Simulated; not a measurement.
## Nudged elastic band run: F2GeH7NO2Si

Input file:

```yaml
crystal:
  periodic: [false, false, false]
  atoms:
    - { symbol: Ge, position_ang: [-0.526564, 0.807363, 0.141513] }
    - { symbol: F, position_ang: [-0.754917, 0.31732, 1.760765] }
    - { symbol: F, position_ang: [0.681032, 1.993367, 0.258096] }
    - { symbol: O, position_ang: [-1.952101, 1.535851, -0.477686] }
    - { symbol: H, position_ang: [-2.40693, 1.079318, -1.17086] }
    - { symbol: O, position_ang: [-0.034377, -0.54589, -0.781196] }
    - { symbol: H, position_ang: [0.47926, -1.197032, -0.297157] }
    - { symbol: "N", position_ang: [1.299738, -2.264225, 1.185507] }
    - { symbol: H, position_ang: [0.869426, -3.164402, 1.058118] }
    - { symbol: Si, position_ang: [3.05189, -2.244832, 1.226988] }
    - { symbol: H, position_ang: [3.626969, -2.96251, 2.3914] }
    - { symbol: H, position_ang: [3.532302, -2.899313, -0.008812] }
    - { symbol: H, position_ang: [3.487012, -0.833792, 1.278163] }
    - { symbol: H, position_ang: [0.82686, -1.792524, 1.939163] }
basis:
  gaussian: { orbitals: def2-SVP }
hamiltonian:
  xc: hf
neb:
  order_check: false
  images: 7
  f_tol: 0.2
  max_iterations: 60
  final_atoms:
    - { symbol: Ge, position_ang: [0.37867111, -0.43566185, -0.46866589] }
    - { symbol: F, position_ang: [-0.74017002, -0.62618144, 2.60339155] }
    - { symbol: F, position_ang: [1.53673689, 0.05383292, -1.62715881] }
    - { symbol: O, position_ang: [-0.14244494, 1.04053799, 0.25475107] }
    - { symbol: H, position_ang: [-0.56680519, 0.96039034, 1.09954605] }
    - { symbol: O, position_ang: [-0.85576793, -1.33621948, -1.28222267] }
    - { symbol: H, position_ang: [-1.31784887, -0.92604515, -1.99817242] }
    - { symbol: "N", position_ang: [1.1036015, -1.59233989, 0.72667242] }
    - { symbol: H, position_ang: [0.83870297, -2.5394295, 0.50144117] }
    - { symbol: Si, position_ang: [2.69727546, -1.44389895, 1.47060518] }
    - { symbol: H, position_ang: [3.76508768, -1.99667927, 0.61066076] }
    - { symbol: H, position_ang: [2.92710375, -0.00581534, 1.70743978] }
    - { symbol: H, position_ang: [2.6840919, -2.18438453, 2.75041471] }
    - { symbol: H, position_ang: [-0.12863429, -1.13940684, 2.15529911] }
  initial_path:
    images:
      - { positions_ang: [[-0.526564, 0.807363, 0.141513], [-0.754917, 0.31732, 1.760765], [0.681032, 1.993367, 0.258096], [-1.952101, 1.535851, -0.477686], [-2.40693, 1.079318, -1.17086], [-0.034377, -0.54589, -0.781196], [0.47926, -1.197032, -0.297157], [1.299738, -2.264225, 1.185507], [0.869426, -3.164402, 1.058118], [3.05189, -2.244832, 1.226988], [3.626969, -2.96251, 2.3914], [3.532302, -2.899313, -0.008812], [3.487012, -0.833792, 1.278163], [0.82686, -1.792524, 1.939163]] }
      - { positions_ang: [[-0.39333036, 0.61395442, 0.11651986], [-0.56931481, 0.21805446, 1.83764342], [0.90969998, 1.51075776, 0.06799188], [-1.66924476, 1.52933901, -0.47673227], [-2.24933435, 1.13277484, -1.05756071], [-0.23151962, -0.75298707, -0.74473778], [0.03817571, -1.36823184, -0.19647801], [1.26279396, -2.13706655, 1.05164388], [0.8301144, -3.05259261, 0.93738732], [3.00147971, -2.07813636, 1.24016204], [3.6079102, -2.93523918, 2.08320359], [3.53777197, -2.31486035, 0.11919224], [3.31786001, -0.91952747, 1.62932235], [0.78653796, -1.61754007, 1.89644418]] }
      - { positions_ang: [[-0.26009672, 0.42054585, 0.09152672], [-0.38371263, 0.11878892, 1.91452185], [1.13836797, 1.02814853, -0.12211224], [-1.38638851, 1.52282702, -0.47577854], [-2.09173871, 1.18623168, -0.94426141], [-0.42866224, -0.96008415, -0.70827955], [-0.40290857, -1.53943168, -0.09579903], [1.22584992, -2.0099081, 0.91778076], [0.79080281, -2.94078322, 0.81665663], [2.95106942, -1.91144071, 1.25333608], [3.5888514, -2.90796836, 1.77500717], [3.54324193, -1.7304077, 0.24719648], [3.14870802, -1.00526294, 1.98048171], [0.74621592, -1.44255614, 1.85372537]] }
      - { positions_ang: [[-0.12686308, 0.22713727, 0.06653358], [-0.19811044, 0.01952338, 1.99140027], [1.36703595, 0.54553929, -0.31221636], [-1.10353227, 1.51631503, -0.47482481], [-1.93414306, 1.23968852, -0.83096212], [-0.62580487, -1.16718122, -0.67182133], [-0.84399286, -1.71063152, 0.00487996], [1.18890588, -1.88274965, 0.78391764], [0.75149121, -2.82897383, 0.69592595], [2.90065912, -1.74474507, 1.26651012], [3.5697926, -2.88069755, 1.46681076], [3.5487119, -1.14595505, 0.37520072], [2.97955604, -1.09099841, 2.33164106], [0.70589387, -1.26757221, 1.81100655]] }
      - { positions_ang: [[0.00637056, 0.0337287, 0.04154044], [-0.01250826, -0.07974216, 2.0682787], [1.59570394, 0.06293005, -0.50232049], [-0.82067602, 1.50980304, -0.47387108], [-1.77654742, 1.29314536, -0.71766282], [-0.82294749, -1.3742783, -0.6353631], [-1.28507715, -1.88183136, 0.10555895], [1.15196184, -1.7555912, 0.65005452], [0.71217961, -2.71716444, 0.57519527], [2.85024883, -1.57804942, 1.27968416], [3.55073381, -2.85342673, 1.15861434], [3.55418187, -0.5615024, 0.50320495], [2.81040405, -1.17673387, 2.68280042], [0.66557183, -1.09258828, 1.76828774]] }
      - { positions_ang: [[0.0994457, -0.08361894, -0.08601114], [-0.1944237, -0.21635198, 2.20205691], [1.58096217, 0.06065577, -0.78353007], [-0.65111825, 1.39248678, -0.29171554], [-1.47411186, 1.2099566, -0.26336061], [-0.8311526, -1.36476359, -0.79707799], [-1.29327008, -1.6428848, -0.4203739], [1.13987175, -1.71477837, 0.66920899], [0.74381045, -2.6727307, 0.55675674], [2.81200549, -1.5445118, 1.32741441], [3.60432227, -2.63923986, 1.02162595], [3.39741234, -0.42258063, 0.80426366], [2.77882601, -1.42864654, 2.69970399], [0.4670203, -1.10429292, 1.86504058]] }
      - { positions_ang: [[0.19252084, -0.20096657, -0.21356272], [-0.37633914, -0.3529618, 2.33583512], [1.56622041, 0.05838149, -1.06473965], [-0.48156048, 1.27517051, -0.10956], [-1.17167631, 1.12676785, 0.19094161], [-0.83935771, -1.35524889, -0.95879288], [-1.30146301, -1.40393825, -0.94630674], [1.12778167, -1.67396554, 0.68836347], [0.77544129, -2.62829697, 0.53831822], [2.77376214, -1.51097419, 1.37514467], [3.65791074, -2.425053, 0.88463755], [3.24064281, -0.28365887, 1.10532237], [2.74724797, -1.6805592, 2.71660756], [0.26846877, -1.11599756, 1.96179342]] }
      - { positions_ang: [[0.28559597, -0.31831421, -0.34111431], [-0.55825458, -0.48957162, 2.46961334], [1.55147865, 0.0561072, -1.34594923], [-0.31200271, 1.15785425, 0.07259553], [-0.86924075, 1.04357909, 0.64524383], [-0.84756282, -1.34573418, -1.12050778], [-1.30965594, -1.1649917, -1.47223958], [1.11569158, -1.63315272, 0.70751794], [0.80707213, -2.58386324, 0.51987969], [2.7355188, -1.47743657, 1.42287492], [3.71149921, -2.21086614, 0.74764916], [3.08387328, -0.1447371, 1.40638107], [2.71566994, -1.93247187, 2.73351114], [0.06991724, -1.1277022, 2.05854627]] }
      - { positions_ang: [[0.37867111, -0.43566185, -0.46866589], [-0.74017002, -0.62618144, 2.60339155], [1.53673689, 0.05383292, -1.62715881], [-0.14244494, 1.04053799, 0.25475107], [-0.56680519, 0.96039034, 1.09954605], [-0.85576793, -1.33621948, -1.28222267], [-1.31784887, -0.92604515, -1.99817242], [1.1036015, -1.59233989, 0.72667242], [0.83870297, -2.5394295, 0.50144117], [2.69727546, -1.44389895, 1.47060518], [3.76508768, -1.99667927, 0.61066076], [2.92710375, -0.00581534, 1.70743978], [2.6840919, -2.18438453, 2.75041471], [-0.12863429, -1.13940684, 2.15529911]] }
```

Run as:

```bash
$ dft run input.yaml --threads 4 --pin off --max-ram 5120MiB --backend cpu --events-out ev --progress --plain --runs-dir out
```

Output, in part (warnings, iteration lines, the closing report on the highest movable image, with atoms numbered from 0):

```
NEB end point (image 0): max|allowed force component| = 2.596e-2 eV/Å (the criterion of neb.relax_end_points is 4.000e-2)
NEB end point (image 8): max|allowed force component| = 2.089e-2 eV/Å (the criterion of neb.relax_end_points is 4.000e-2)
NEB iter   1: max|band force component| = 2.236e2 eV/Å  barrier→ = 33.4320 eV  barrier← = 33.0165 eV  Δτ_max = 0.2000 Å  (320 SCF iters)
NEB iter   2: max|band force component| = 2.246e1 eV/Å  barrier→ = 3.6276 eV  barrier← = 3.2121 eV  Δτ_max = 0.2000 Å  (255 SCF iters)
NEB iter   3: max|band force component| = 1.625e1 eV/Å  barrier→ = 2.6335 eV  barrier← = 2.2179 eV  Δτ_max = 0.2000 Å  (237 SCF iters)
NEB iter   4: max|band force component| = 8.469e0 eV/Å  barrier→ = 2.1993 eV  barrier← = 1.7837 eV  Δτ_max = 0.1998 Å  (227 SCF iters)
NEB iter   5: max|band force component| = 3.647e0 eV/Å  barrier→ = 2.1140 eV  barrier← = 1.6985 eV  Δτ_max = 0.2000 Å  (228 SCF iters)
NEB iter   6: max|band force component| = 1.345e0 eV/Å  barrier→ = 1.9654 eV  barrier← = 1.5498 eV  Δτ_max = 0.2000 Å  (226 SCF iters)
NEB iter   7: max|band force component| = 1.819e0 eV/Å  barrier→ = 1.8062 eV  barrier← = 1.3906 eV  Δτ_max = 0.1008 Å  (229 SCF iters)
NEB iter   8: max|band force component| = 9.183e-1 eV/Å  barrier→ = 1.7269 eV  barrier← = 1.3114 eV  Δτ_max = 0.1008 Å  (230 SCF iters)
NEB iter   9: max|band force component| = 4.761e-1 eV/Å  barrier→ = 1.6276 eV  barrier← = 1.2120 eV  CI = image 5  Δτ_max = 0.2000 Å  (228 SCF iters)
NEB iter  10: max|band force component| = 6.794e-1 eV/Å  barrier→ = 1.6080 eV  barrier← = 1.1925 eV  CI = image 5  Δτ_max = 0.1007 Å  (229 SCF iters)
NEB iter  11: max|band force component| = 5.433e-1 eV/Å  barrier→ = 1.5448 eV  barrier← = 1.1293 eV  CI = image 5  Δτ_max = 0.1006 Å  (231 SCF iters)
NEB iter  12: max|band force component| = 7.188e-1 eV/Å  barrier→ = 1.4860 eV  barrier← = 1.0704 eV  CI = image 5  Δτ_max = 0.0501 Å  (231 SCF iters)
NEB iter  13: max|band force component| = 4.683e-1 eV/Å  barrier→ = 1.4597 eV  barrier← = 1.0442 eV  CI = image 5  Δτ_max = 0.1018 Å  (235 SCF iters)
NEB iter  14: max|band force component| = 4.197e-1 eV/Å  barrier→ = 1.4121 eV  barrier← = 0.9966 eV  CI = image 5  Δτ_max = 0.2000 Å  (230 SCF iters)
NEB iter  15: max|band force component| = 8.714e-1 eV/Å  barrier→ = 1.3360 eV  barrier← = 0.9205 eV  CI = image 5  Δτ_max = 0.1025 Å  (228 SCF iters)
NEB iter  16: max|band force component| = 3.247e-1 eV/Å  barrier→ = 1.3048 eV  barrier← = 0.8892 eV  CI = image 5  Δτ_max = 0.2000 Å  (229 SCF iters)
NEB iter  17: max|band force component| = 3.907e-1 eV/Å  barrier→ = 1.2578 eV  barrier← = 0.8423 eV  CI = image 5  Δτ_max = 0.1001 Å  (235 SCF iters)
NEB iter  18: max|band force component| = 3.073e-1 eV/Å  barrier→ = 1.2409 eV  barrier← = 0.8254 eV  CI = image 5  Δτ_max = 0.2000 Å  (232 SCF iters)
NEB iter  19: max|band force component| = 3.403e-1 eV/Å  barrier→ = 1.2206 eV  barrier← = 0.8050 eV  CI = image 5  Δτ_max = 0.0812 Å  (232 SCF iters)
NEB iter  20: max|band force component| = 2.427e-1 eV/Å  barrier→ = 1.2142 eV  barrier← = 0.7986 eV  CI = image 5  Δτ_max = 0.1028 Å  (227 SCF iters)
NEB iter  21: max|band force component| = 3.814e-1 eV/Å  barrier→ = 1.2077 eV  barrier← = 0.7922 eV  CI = image 5  Δτ_max = 0.0507 Å  (228 SCF iters)
NEB iter  22: max|band force component| = 6.893e-2 eV/Å  barrier→ = 1.2067 eV  barrier← = 0.7911 eV  CI = image 5  Δτ_max = 0.0000 Å  (472 SCF iters)
Total energy: -75399.09064964 eV, -2770.8654740350 hartree
Atom 0 at     0.200316    -0.339795    -0.315439 Å, force     0.034122     0.025848    -0.014526 eV/Å
Atom 1 at    -0.898706    -1.178827     1.526704 Å, force    -0.014408     0.003098     0.015738 eV/Å
Atom 2 at     1.313135     0.075976    -1.547718 Å, force    -0.012009    -0.026086    -0.002380 eV/Å
Atom 3 at     0.021781     1.144116     0.538251 Å, force    -0.013366    -0.000261     0.004660 eV/Å
Atom 4 at    -0.549848     1.061647     1.289696 Å, force    -0.004908    -0.002652     0.005707 eV/Å
Atom 5 at    -1.078868    -1.115538    -1.167805 Å, force    -0.004276    -0.001494    -0.007953 eV/Å
Atom 6 at    -1.765845    -1.416702    -0.587925 Å, force     0.003557     0.002118    -0.000023 eV/Å
Atom 7 at     1.204816    -1.617450     0.687481 Å, force    -0.033751     0.000143    -0.006849 eV/Å
Atom 8 at     1.247506    -2.486604     0.172881 Å, force     0.007970     0.002813    -0.006366 eV/Å
Atom 9 at     2.772428    -1.234758     1.479898 Å, force     0.016370     0.000899     0.025274 eV/Å
Atom 10 at     3.015898    -2.273455     2.499275 Å, force    -0.000445    -0.006531    -0.008210 eV/Å
Atom 11 at     3.839502    -1.253105     0.464482 Å, force    -0.002024    -0.000301    -0.000495 eV/Å
Atom 12 at     2.626279     0.092766     2.094950 Å, force    -0.000566     0.004072    -0.001962 eV/Å
Atom 13 at     0.231206    -1.629573     1.369271 Å, force     0.023734    -0.001668    -0.002614 eV/Å
Dipole moment:     0.400294    -0.587214     0.522401 e Å
```

It converged. The threshold of 0.2 eV/Å is loose, so the images may lie well off the minimum-energy path. Another band between the same ends (7 images) ends at a top of the same energy, where a vibrational analysis finds 1 clearly imaginary mode. The orbitals stay closed-shell, which can raise the energy where a bond breaks towards radicals; this wasn't checked here.

Final band (atoms are numbered from 1 in the order of the input):

```tsv
image	path coordinate (Å)	energy (eV)	Ge1–F2 (Å)	N8–H14 (Å)	Ge1–N8 (Å)
0	0.00	0.00	1.71	1.01	3.72
1	1.78	0.02	1.70	1.01	3.69
2	3.57	0.11	1.70	1.01	3.27
3	5.35	0.31	1.71	1.01	2.85
4	7.14	0.36	1.78	1.01	2.10
5	8.93	1.21	2.30	1.19	1.91
6	10.75	0.52	2.99	1.96	1.82
7	12.57	0.47	3.21	1.98	1.81
8	14.38	0.42	3.28	1.94	1.81
```

Time of the run: 6.3 min on 4 threads of Arm Neoverse V2 (shared host), peak memory 0.51 GiB.
